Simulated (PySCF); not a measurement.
Excitations are Tamm–Dancoff values on a coarser integration grid. The basis has no diffuse functions, so Rydberg states are missing or too high.

Z-matrix (Å, degrees):
```
In
F 1 1.9655
N 1 2.0015 2 111.69
C 3 1.4400 1 125.29 2 179.82
H 4 1.1004 3 111.55 1 0.04
H 4 1.1088 5 107.17 3 -122.93
H 4 1.1088 5 107.15 6 -114.22
C 3 1.4436 4 114.53 5 -179.99
H 8 1.0997 3 110.73 4 -179.97
H 8 1.1084 9 107.65 3 122.53
H 8 1.1085 9 107.65 10 114.94
N 1 2.0016 2 111.67 9 -179.81
C 12 1.4400 1 125.31 2 179.56
H 13 1.1004 12 111.57 1 0.65
H 13 1.1089 14 107.14 12 -122.82
H 13 1.1090 14 107.16 15 -114.22
C 12 1.4436 13 114.54 14 -179.91
H 17 1.0997 12 110.73 13 -179.89
H 17 1.1085 18 107.65 12 122.47
H 17 1.1086 18 107.65 19 114.95
```
Charge 0, spin multiplicity 1.

Problem. What is the computed T1 excitation (TDA), HOMO and HOMO–LUMO gap (CAM-B3LYP-D3(BJ)/def2-TZVP // CAM-B3LYP-D3(BJ)/def2-SVP run with PySCF)?

Solution. 
The T1 excitation (TDA) comes out as 3.23 eV and the HOMO comes out as -7.35 eV. The HOMO–LUMO gap is 7.10 eV.
